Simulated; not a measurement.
Reactions of C₃H₇Br, SMILES `CC(C)Br`.

Gas-phase electronic energies from the program, PBE0-D4/def2-TZVP geometries. CCSD(T)/CBS is the MP2 limit (def2-TZVPP, def2-QZVPP) plus CCSD(T) − MP2 in def2-TZVPP, frozen cores. This one scheme is used for every species. DFT in def2-TZVPP. B3LYP here is the variant with VWN-RPA as its local correlation; programs differ in this. Elements past krypton have def2 core potentials. For Br, Sn outer-core shells are correlated without core-valence functions, which leaves a few kJ/mol of doubt a bond. Scalar relativity is left out up to krypton. One conformer a species, not always the lowest.

| reaction | CCSD(T)/CBS(def2) (eV) |
| --- | --- |
| `CC(C)Br` + H–F → `CC(F)Br` + CH₄ | 0.45 |
| `CC(C)Br` + `CN[SiH2]Cl` → `CC(C)N(C)[SiH2]Cl` + HBr | 0.18 |
| `CC(C)Br` + `[F][AlH][SH]` → `C[S][AlH][F]` + `CCBr` | 0.34 |
| `CC(C)Br` + `[SiH3][SiH2]S` → `CS[SiH2][SiH3]` + `CCBr` | 0.24 |
| `CC(C)Br` + `C=COC=O` → `C=COC(C)=O` + `CCBr` | ? |
| `CC(C)Br` + `CC(C)[O][Sn][OH]` → `CC(C)[O][Sn][O]C(C)C` + HBr | ? |

Question: Fill in the missing values. (An estimate is asked.)

Answer: the program gave: `CC(C)Br` + `C=COC=O` → `C=COC(C)=O` + `CCBr`: -0.31 eV; `CC(C)Br` + `CC(C)[O][Sn][OH]` → `CC(C)[O][Sn][O]C(C)C` + HBr: +0.21 eV.

Largest T1 diagnostic: 0.016, for `CC(C)[O][Sn][OH]`.

Wall-clock times of runs on species here (2 to 23 atoms): PBE0-D4/def2-TZVPP single point (16 runs), 0.15 to 4.3 s each on 2 to 4 threads, plus one NVIDIA H100 GPU for 3 of the runs; PBE0-D4/def2-TZVP vibrational analysis (12 runs), 1.2 s to 3.3 min each on 2 to 4 threads. They ran on AMD EPYC 7R13 or Arm Neoverse V1 (where recorded). Some hosts and some GPUs were shared, so the times are rough. The program was a development build.
